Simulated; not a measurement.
Species: the iron ion Fe2+. Configuration: [Ar] 3d6.

Method: scalar-relativistic Kohn-Sham, PBE, spin-polarised, spherical densities, finite nucleus; open shells are filled with parallel spins first; Fermi nuclear charge, rms radius 3.7377 fm; computed with a radial shooting solver on a logarithmic mesh with Libxc functionals.

Energy parts (eV):
part                      energy
total                 -34604.007
kinetic                35018.769
electron-nucleus      -82314.438
Hartree                14197.367
exchange-correlation   -1505.705

Orbitals (lengths in bohr, moments of r in powers of bohr; <r^-3> diverges for s and p1/2):
[
 {"orbital": "1s up", "occ.": "1", "eigenvalue (eV)": "-7016.926", "<1/r>": "25.98", "<r>": "0.05846", "<r^-3>": "-"},
 {"orbital": "1s down", "occ.": "1", "eigenvalue (eV)": "-7016.942", "<1/r>": "25.98", "<r>": "0.05845", "<r^-3>": "-"},
 {"orbital": "2s up", "occ.": "1", "eigenvalue (eV)": "-838.1870", "<1/r>": "5.555", "<r>": "0.2671", "<r^-3>": "-"},
 {"orbital": "2s down", "occ.": "1", "eigenvalue (eV)": "-836.3024", "<1/r>": "5.564", "<r>": "0.2667", "<r^-3>": "-"},
 {"orbital": "2p up", "occ.": "3", "eigenvalue (eV)": "-716.7362", "<1/r>": "5.450", "<r>": "0.2357", "<r^-3>": "480.2"},
 {"orbital": "2p down", "occ.": "3", "eigenvalue (eV)": "-715.3115", "<1/r>": "5.458", "<r>": "0.2353", "<r^-3>": "481.7"},
 {"orbital": "3s up", "occ.": "1", "eigenvalue (eV)": "-114.0518", "<1/r>": "1.747", "<r>": "0.8106", "<r^-3>": "-"},
 {"orbital": "3s down", "occ.": "1", "eigenvalue (eV)": "-109.6780", "<1/r>": "1.740", "<r>": "0.8131", "<r^-3>": "-"},
 {"orbital": "3p up", "occ.": "3", "eigenvalue (eV)": "-80.0736", "<1/r>": "1.606", "<r>": "0.8564", "<r^-3>": "59.91"},
 {"orbital": "3p down", "occ.": "3", "eigenvalue (eV)": "-75.7804", "<1/r>": "1.597", "<r>": "0.8614", "<r^-3>": "59.05"},
 {"orbital": "3d up", "occ.": "5", "eigenvalue (eV)": "-27.1798", "<1/r>": "1.248", "<r>": "1.064", "<r^-3>": "5.162"},
 {"orbital": "3d down", "occ.": "1", "eigenvalue (eV)": "-23.2449", "<1/r>": "1.211", "<r>": "1.116", "<r^-3>": "4.893"}
]

The highest occupied level is 3d down at -23.245 eV. Summed over all electrons, <r^2> = 16.28 bohr^2, which gives a Langevin (diamagnetic) susceptibility term of -12.9 x 10^-6 cm^3/mol. The electron density at the nucleus is 1.52e+04 e/bohr^3 (large components only). Spin moment in Bohr magnetons: 4. The spin density at the nucleus is -1.144 e/bohr^3 (1s -0.022, 2s -2.074, 3s 0.952). The density falls to 0.001 e/bohr^3 at r = 3.04 bohr. For comparison, the ionisation energy in NIST's Atomic Spectra Database is 30.65 eV (measured). In exact Kohn-Sham theory the highest level is minus the ionisation energy, but local and semilocal functionals leave it too shallow, through self-interaction and a potential that decays too fast; potentials with the right tail come closer.

Timing: the run behind this took 0.16 s of wall time on one thread (processor not recorded).
